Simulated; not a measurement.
Series AgX(CO): vertical IE (eV) at several levels, gas phase, relaxed structures. Core potentials for Ag in the def2 sets, no spin–orbit coupling. Singlets are spin-restricted. Names give formal oxidation states. The structures are stationary points that may keep the symmetry of their start. Remarks come from the PBE and PBE0 runs and from stability tests at other levels; not every state was tested. HOMO above LUMO (over both spins in singlets and doublets, within one spin in higher multiplets; at PBE or PBE0), or a gap under 0.15 eV within one spin, warns that the state may not be the lowest or that an electron is smeared out.

```
                 species               state            geometry  PBE-D4/def2-TZVP  r2SCAN-D4/def2-TZVP  PBE0-D4/def2-TZVP                                                    remarks
       Ag(CO)Cl (AgCClO)  singlet to doublet    PBE-D4/def2-TZVP             10.12                10.16              10.08  gap within one spin near zero at PBE or PBE0 (+1 doublet)
         Ag(CO)H (CHAgO)  singlet to doublet   PBE0-D4/def2-TZVP              9.20                 9.15               9.04                                                          –
         Ag(CO)F (AgCOF)  singlet to doublet    PBE-D4/def2-TZVP             10.78                10.78              10.77                                                          –
       Ag(CO)Br (AgCBrO)  singlet to doublet    PBE0-D4/def2-SVP              9.57                 9.62               9.51  gap within one spin near zero at PBE or PBE0 (+1 doublet)
     Ag(CO)(CN) (AgC2NO)  singlet to doublet    PBE0-D4/def2-SVP             10.27                10.37              10.56                                                          –
     Ag(CO)(SH) (CHAgOS)  singlet to doublet  B3LYP-D4/def2-TZVP              8.49                 8.43               8.35                                                          –
 Ag(CO)(SiH3) (CH3AgOSi)  singlet to doublet    PBE0-D4/def2-SVP              8.54                 8.48               8.43                                                          –
      Ag(CO)Me (C2H3AgO)  singlet to doublet     PBE-D4/def2-SVP              8.59                 8.46               8.41                                                          –
 Ag(CO)(vinyl) (C3H3AgO)  singlet to doublet  r2SCAN-D4/def2-SVP              8.50                 8.45               8.45                                                          –
  Ag(CO)(OMe) (C2H3AgO2)  singlet to doublet   B3LYP-D4/def2-SVP              8.38                 8.27               8.19                                                          –
  Ag(CO)(SMe) (C2H3AgOS)  singlet to doublet    PBE0-D4/def2-SVP              7.83                 7.76               7.70                                                          –
Ag(CO)(SeMe) (C2H3AgOSe)  singlet to doublet     PBE-D4/def2-SVP              7.68                 7.65               7.55                                                          –
```

Over the 12 species that have every level, the mean is 9.00 at PBE-D4/def2-TZVP, 8.97 at r2SCAN-D4/def2-TZVP, 8.92 at PBE0-D4/def2-TZVP.

Timing: 117 timed runs behind this (inputs of 4 to 8 atoms) took 0.55 to 83 s of wall time each (median 4.9 s), on 2 to 4 threads of various AMD EPYC, Arm Neoverse and Intel Xeon processors. For example: PBE-D4/def2-TZVP single point (35 runs, 4 to 8 atoms), 0.55 to 15 s each on 2 to 4 threads; PBE0-D4/def2-TZVP single point (35 runs, 4 to 8 atoms), 0.65 to 83 s each on 2 to 4 threads; PBE0-D4/def2-TZVP relaxation (4 atoms), 9.5 s on 4 threads; B3LYP-D4/def2-TZVP relaxation (5 atoms), 12 s on 4 threads; r2SCAN-D4/def2-SVP relaxation (8 atoms), 25 s on 4 threads; PBE-D4/def2-SVP relaxation (2 runs, 7 to 8 atoms), 23 to 38 s each on 4 threads. Launch command of the longest: `dft run in.yaml --threads 4 --pin off --events-out ev --progress --plain --max-ram 3916MiB`. This isn't a like-for-like benchmark. The hosts were shared, and the program was a development build.
